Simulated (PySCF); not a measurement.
Multinuclear NMR of C₃H₉FSi₂

Numbering as in the mapped SMILES `[F:1]/[CH:2]=[C:3](\[SiH3:4])[CH2:5][SiH3:6]`. Hydrogens are named by the atom that carries them.

PySCF 2.14.0 with density-fitted response routines calculation with geometry: GFN2-xTB and PBE0/pcSseg-1 with gauge-including orbitals; fast rotation and ring inversion assumed for equivalent nuclei, no solvent, one computed conformer, non-relativistic Hamiltonian.

Q: Predict the 19F NMR data.

A: 
```
atoms       environment  σ (ppm)  δ (ppm)
   F1  vinylic fluorine    274.4   -101.6
```

Shieldings were converted by a linear fit to measured shifts: 19F (scatter 6.0 ppm rms, 7.0 ppm with the 5 outliers that the fit left out vs CFCl3, solution or neat liquid, with a term for F on sp3 carbon). Occasional misses reach two or three times the rms, and more in compound classes unlike the fitted ones.

On a 500 MHz spectrometer 19F resonates near 470.5 MHz, so 1 ppm is 470.5 Hz.

Q: Predict the 29Si NMR data.

A: 
```csv
atoms,environment,σ (ppm),δ (ppm)
Si6,"silicon bonded to C, 3 H",417.1,-62.9
Si4,"silicon bonded to C, 3 H",427.6,-71.5
```

Shieldings were converted by a linear fit to measured shifts: 29Si (scatter 8.9 ppm rms, 25.8 ppm with the 6 outliers that the fit left out vs TMS, solution or neat liquid). Occasional misses reach two or three times the rms, and more in compound classes unlike the fitted ones.

On a 500 MHz spectrometer 29Si resonates near 99.3 MHz, so 1 ppm is 99.3 Hz.

Cost: the PBE0/pcSseg-1 NMR shielding run behind this (15 atoms in its input) took 28 s of wall time on one thread of Arm Neoverse V1, with a peak memory of 0.74 GiB. The host was shared, so the time is rough.
